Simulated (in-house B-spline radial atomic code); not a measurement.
Ionisation energies with and without relativity, with size and susceptibility from the Dirac run. Dirac energy differences include first-order Breit, QED and recoil terms. NIST's values go from ground level to ground level; the uncertainty of those that are theory runs from under 0.1 % in few-electron ions to several per cent in heavy many-electron ones. Computed with a B-spline radial code for spherical atoms: non-relativistic Hartree-Fock and Dirac-Hartree-Fock, averages of the configuration (point nuclei without relativity, finite nuclei with it).

| ion | configuration | configuration after | ionisation non-relativistic (eV) | ionisation Dirac Breit and QED (eV) | tabulated value (eV) | tabulated kind | radius at density 0.001 (bohr) | diamagnetic susceptibility (10⁻⁶ cm³/mol) |
| --- | --- | --- | --- | --- | --- | --- | --- | --- |
| Sc3+ | [Ne] 3s2 3p6 | [Ne] 3s2 3p5 | 72.48 | 72.49 | 73.4894 | measured | 2.722 | -9.9259 |
| Lu3+ | [Xe] 4f14 | [Xe] 4f13 | 48.18 | 41.91 | 45.249 | semi-empirical | 3.037 | -25.004 |
| Lr3+ | [Rn] 5f14 | [Rn] 5f13 | 54.05 | 42.72 | 43.6 | semi-empirical | 3.208 | -36.537 |

Run times: 12 timed runs behind this took 0.03 to 2 s of wall time each (median 0.46 s), on one thread (processor not recorded).
